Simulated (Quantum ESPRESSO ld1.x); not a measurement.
All-electron atom: Cf II in [Rn] 5f10 7s1 (the NIST ground configuration).

Calculated with ld1.x of Quantum ESPRESSO 7.5: scalar-relativistic Kohn-Sham, BLYP, spin-unpolarised, spherical densities, point nucleus.

Energy parts (eV):
| part | energy |
|---|---|
| total | -896530.4 |
| kinetic | 1089056.2 |
| electron-nucleus | -2300968.1 |
| Hartree | 329843.3 |
| exchange-correlation | -14461.8 |

Orbitals (lengths in bohr, moments of r in powers of bohr; <r^-3> diverges for s and p1/2):
orbital  occ.  eigenvalue (eV)  <r^-3>      <r^2>
1s          2          -135854       -  0.0002169
2s          2         -26040.0       -   0.003215
2p          6         -21075.0   62550   0.002991
3s          2         -6709.13       -    0.02063
3p          6         -5352.81   15560    0.02278
3d         10         -4298.89    1623    0.01908
4s          2         -1774.91       -    0.09395
4p          6         -1333.66    4231     0.1119
4d         10         -932.472   407.1     0.1212
4f         14         -521.538   93.36     0.1159
5s          2         -409.020       -     0.3871
5p          6         -268.610    1074     0.4992
5d         10         -132.829   86.19     0.6790
5f         10         -10.4899   9.608      1.798
6s          2         -62.8096       -      1.893
6p          6         -30.6248   157.8      3.104
7s          1          -9.4226       -      14.32

The highest occupied level is 7s at -9.423 eV. The density falls to 0.001 e/bohr^3 at r = 4.42 bohr. For comparison, the ionisation energy in NIST's Atomic Spectra Database is 12.0 eV (semi-empirical). In exact Kohn-Sham theory the highest level is minus the ionisation energy, but local and semilocal functionals leave it too shallow, through self-interaction and a potential that decays too fast; potentials with the right tail come closer. Summed over all electrons, <r^2> = 69.36 bohr^2, which gives a Langevin (diamagnetic) susceptibility term of -54.9 x 10^-6 cm^3/mol.

Beside tabulated values, note that spin-unpolarised runs miss the spin-polarisation part of the exchange energy of open shells, and scalar-relativistic runs lack spin-orbit coupling.

Timing: the run behind this took 2 s on one thread (processor not recorded).
